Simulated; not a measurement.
Ds34+, 76 electrons, occupied as [Xe] 4f14 5d(3/2: 4, 5/2: 4). Calculated with a radial shooting solver on a logarithmic mesh with Libxc functionals: Dirac Kohn-Sham, BLYP, spin-unpolarised, spherical densities, finite nucleus; Fermi nuclear charge, rms radius 6.05 fm (estimated from 0.836 A^(1/3) + 0.57 fm).

Spin-orbit splittings of the eigenvalues, e(l+1/2) - e(l-1/2), with zeta = 2 splitting/(2l+1) and mean radii in bohr:

shell,occ.,splitting (eV),zeta (eV),<r> j=l-1/2,<r> j=l+1/2
2p,6,9786,6524,0.03253,0.04556
3p,6,2359,1573,0.1020,0.1251
3d,10,412.8,165.1,0.1068,0.1131
4p,6,675.6,450.4,0.2312,0.2729
4d,10,112.3,44.90,0.2640,0.2751
4f,14,33.28,9.510,0.2533,0.2584
5p,6,213.9,142.6,0.4594,0.5265
5d,8,34.80,13.92,0.5414,0.5583

The calculation behind this needed 0.31 s (wall time) on one thread (processor not recorded).
